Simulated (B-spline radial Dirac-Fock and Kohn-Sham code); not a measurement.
These are calculated numbers from an atomic code on a B-spline grid; the model is a relativistic independent-particle model: LDA orbitals of the hole state, radiative multipoles to third order, Auger rates from the Coulomb interaction with a continuum orbital, Dirac-Fock energies. Free neutral atoms.

Task: Order these holes by fluorescence yield, smallest first.
A. Bh L3 (2p3/2)
B. Lr M5 (3d5/2)
C. Md K (1s)
D. As L3 (2p3/2)
E. Zn L3 (2p3/2)

Result: E (0.0108), D (0.0155), B (0.0697), A (0.567), C (0.982).
